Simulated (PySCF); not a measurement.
Exercise with solution: dipole moment from atomic charges

Al(F)2(Cl)(NH3) (AlClF2H3N), SMILES N.[F][Al]([F])[Cl] (of its parts, which are bonded in the computed structure), neutral, multiplicity 1. Atoms are numbered in the order given.

```xyz
8

Al     0.2652     0.2699     0.0000
F      0.8326     0.9423     1.4224
F      0.8326     0.9423    -1.4224
Cl    -0.0803    -1.8217     0.0000
N     -1.6070     1.0091     0.0000
H     -2.3011     0.2570     0.0000
H     -1.7602     1.5894    -0.8295
H     -1.7602     1.5894     0.8295
```
Charge 0, spin multiplicity 1.

Geometry: B3LYP-D3(BJ)/def2-SVP.

Charges (e) from PBE/def2-TZVP (PySCF):

```csv
atom,Mulliken,ESP fit
Al1,0.593,0.904
F2,-0.334,-0.409
F3,-0.334,-0.409
Cl4,-0.294,-0.332
N5,-0.497,-0.973
H6,0.287,0.379
H7,0.289,0.420
H8,0.289,0.420
```

The dipole moment of the full density is 6.21 D.

Q: What dipole moment does each set of point charges give, and which comes closer to that of the density?

A: 
μ = Σ q r, and 1 e Å = 4.8032 D.
Mulliken: Σ q r = (-1.254, 0.557, 0.000) e Å, |μ| = 6.59 D.
ESP fit: Σ q r = (-1.202, 0.529, 0.000) e Å, |μ| = 6.31 D.
ESP fit comes closer in size. Point charges leave out the atoms' own dipoles (lone pairs, polarised bonds); fits to the potential absorb them, partitions of the density don't.
